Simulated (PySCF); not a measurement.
How the method moves the HOMO and LUMO of `CO[C@H](F)C(F)F`

C₃H₅F₃O.
SMILES with atom numbers: `[CH3:1][O:2][C@H:3]([F:4])[CH:5]([F:6])[F:7]` (hydrogens: H8, H9, H10 on C1; H11 on C3; H12 on C5)

Geometry (PBE0-D3(BJ)/def2-SVP, Å), atoms numbered from 1 in this order:
```xyz
12
C3H5F3O angstrom
C      1.759   -0.581    0.347
O      0.741    0.334    0.022
C     -0.487   -0.214   -0.131
F     -0.562   -0.971   -1.277
C     -1.523    0.894   -0.243
F     -1.645    1.504    0.952
F     -1.145    1.801   -1.154
H      1.903   -1.323   -0.455
H      1.533   -1.111    1.290
H      2.684   -0.006    0.474
H     -0.758   -0.884    0.712
H     -2.502    0.475   -0.538
```

Basis pcSseg-1 throughout (PySCF), one geometry. One conformer (not necessarily the lowest) at the PBE0-D3(BJ)/def2-SVP geometry, without solvent, vibrations or thermal averaging.

Problem. How do the orbital energies, the gap and the dipole change with the method?

Solution. 
| method | kind | HOMO (eV) | LUMO (eV) | gap (eV) | μ (D) | SCF cycles |
| --- | --- | --- | --- | --- | --- | --- |
| BLYP | GGA | -6.98 | 0.55 | 7.53 | 2.38 | 15 |
| PBE | GGA | -7.07 | 0.56 | 7.63 | 2.38 | 14 |
| B97-2 | global hybrid | -8.49 | 1.43 | 9.93 | 2.59 | 14 |
| PBE0 | global hybrid | -8.76 | 1.42 | 10.18 | 2.60 | 14 |
| mPW1PW91 | global hybrid | -8.82 | 1.43 | 10.24 | 2.63 | 13 |
| CAM-B3LYP | range-separated hybrid | -10.23 | 2.24 | 12.47 | 2.66 | 12 |
| wB97X-D | range-separated hybrid | -10.72 | 3.27 | 14.00 | 2.68 | 12 |
| LC-wPBE | range-separated hybrid | -11.57 | 3.61 | 15.19 | 2.70 | 13 |

The HOMO spans 4.60 eV, from BLYP down to LC-wPBE, and the gap runs from 7.53 eV (BLYP) to 15.19 eV (LC-wPBE). Over the methods BLYP (0 %), PBE (0 %), B97-2 (21 %), PBE0 (25 %), mPW1PW91 (25 %), a straight line through the gap against the share of exact exchange rises by 1.07 eV for each 10 % (correlation coefficient 0.999). The dipole ranges from 2.38 D (PBE) to 2.70 D (LC-wPBE). This basis has no diffuse functions.

Timing: 8 timed runs behind this (inputs of 12 atoms) took 12 to 20 s of wall time each (median 15 s), on one thread of Arm Neoverse V2. Of these: mPW1PW91/pcSseg-1 NMR shielding, 12 s; B97-2/pcSseg-1 NMR shielding, 12 s; wB97X-D/pcSseg-1 NMR shielding, 15 s; CAM-B3LYP/pcSseg-1 NMR shielding, 16 s; BLYP/pcSseg-1 NMR shielding, 16 s; LC-wPBE/pcSseg-1 NMR shielding, 20 s. Each time covers all that its run computed. The hosts were shared with other jobs.
